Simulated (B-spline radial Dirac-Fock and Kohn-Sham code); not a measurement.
Scattering functions of Th⁺

System: Th⁺, configuration [Rn] 6d1 7s2.

The run's input, task.json:

```json
{"items": [{
  "Z": 90,
  "q": 1,
  "cfg": [[1, 0, 2], [2, 0, 2], [2, 1, 6], [3, 0, 2], [3, 1, 6], [3, 2, 10], [4, 0, 2], [4, 1, 6], [4, 2, 10], [4, 3, 14], [5, 0, 2], [5, 1, 6], [5, 2, 10], [6, 0, 2], [6, 1, 6], [6, 2, 1], [7, 0, 2]],
  "A": 232,
  "rrms": 5.7848,
  "do": ["scatter"],
  "s": [0.0, 0.05, 0.1, 0.15, 0.2, 0.25, 0.3, 0.35, 0.4, 0.45, 0.5, 0.6, 0.7, 0.8, 0.9, 1.0, 1.1, 1.2, 1.4, 1.6, 1.8, 2.0, 2.5, 3.0, 3.5, 4.0, 5.0, 6.0],
  "pz": [0, 0.1, 0.2, 0.3, 0.4, 0.5, 0.6, 0.8, 1.0, 1.2, 1.4, 1.6, 1.8, 2.0, 2.5, 3.0, 4.0, 5.0, 7.0, 10.0, 15.0, 20.0, 30.0, 40.0, 60.0, 100.0],
  "hv_scatter": [2000, 5000, 8047.8, 10000, 17479.3, 30000, 100000, 1000000]
}]}
```

Launch: `python xray_run.py task.json out`

Level of theory: Dirac-Fock densities; an atomic code on a B-spline grid. f₀ is the Fourier transform of the spherical electron density, S the Waller-Hartree incoherent function, and s = sin θ/λ. The electron scattering factor follows from the Mott-Bethe formula f_e = 0.023934 Å⁻¹·(Z − f₀)/s².

| s (Å⁻¹) | f₀ | S | f_e (Å) |
| --- | --- | --- | --- |
| 0 | 89.000 | 0.000 | – |
| 0.05 | 87.412 | 1.926 | 24.780 |
| 0.1 | 83.634 | 5.306 | 15.235 |
| 0.15 | 79.241 | 8.447 | 11.445 |
| 0.2 | 74.939 | 11.460 | 9.012 |
| 0.25 | 70.850 | 14.324 | 7.333 |
| 0.3 | 67.004 | 17.055 | 6.115 |
| 0.35 | 63.435 | 19.605 | 5.190 |
| 0.4 | 60.147 | 21.910 | 4.466 |
| 0.45 | 57.112 | 23.992 | 3.887 |
| 0.5 | 54.295 | 25.932 | 3.418 |
| 0.6 | 49.195 | 29.616 | 2.713 |
| 0.7 | 44.714 | 33.108 | 2.212 |
| 0.8 | 40.801 | 36.358 | 1.840 |
| 0.9 | 37.397 | 39.338 | 1.554 |
| 1 | 34.416 | 42.027 | 1.330 |
| 1.1 | 31.769 | 44.417 | 1.152 |
| 1.2 | 29.385 | 46.538 | 1.007 |
| 1.4 | 25.241 | 50.199 | 0.791 |
| 1.6 | 21.844 | 53.402 | 0.637 |
| 1.8 | 19.169 | 56.322 | 0.523 |
| 2 | 17.147 | 59.019 | 0.436 |
| 2.5 | 14.016 | 64.861 | 0.291 |
| 3 | 11.981 | 69.326 | 0.207 |
| 3.5 | 10.126 | 72.572 | 0.156 |
| 4 | 8.444 | 74.999 | 0.122 |
| 5 | 6.114 | 78.491 | 0.080 |
| 6 | 4.980 | 80.919 | 0.057 |

f₀ starts at the number of electrons, 89, and has fallen to half at s ≈ 0.71 Å⁻¹. The sum of ⟨r²⟩ over the electrons is 92.06 bohr². For an ion f_e diverges as s goes to zero, because of the net charge.

Values without a named source are computed, but for edge energies of neutral atoms, which are taken from tables.
